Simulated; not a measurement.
The gradient vanishes at this geometry of [ZrH5]− (point group D5h).

```xyz
6

Zr    -0.0002     0.0000     0.0000
H      1.9357     0.0000     0.0000
H      0.5979     1.8411     0.0000
H     -1.5657     1.1388     0.0000
H     -1.5657    -1.1388     0.0000
H      0.5979    -1.8411     0.0000
```
Charge -1, spin multiplicity 1.

A frequency calculation with PBE-D3(BJ)/def2-TZVPD with def2 ECPs, restricted follows. What does it show?

Saddle of order 3, 819i, 819i, 544i cm⁻¹. Modes (cm⁻¹): 819i, 819i, 544i, 581, 581, 826, 826, 1347, 1347, 1365, 1365, 1530. The lowest imaginary mode moves mainly H4, H5, H6, H3. Stepping along it and relaxing lowers the energy by 46.3 kcal/mol: the bonds are kept, in a shape that is five-coordinate with largest angles of 139° and 122° (that point against this one: H–Zr 1.87/1.92/1.94 against 1.94 Å; sorted bond angles differing by up to 43°), and the point group is then C2v (first-order saddle, 316i cm⁻¹). Further pushes lead 1.99 kcal/mol lower still, to a minimum (same bonds, five-coordinate with largest angles of 131° and 131°; a square pyramid, C4v). The finite-difference Hessian keeps the D3 coordination weights fixed.
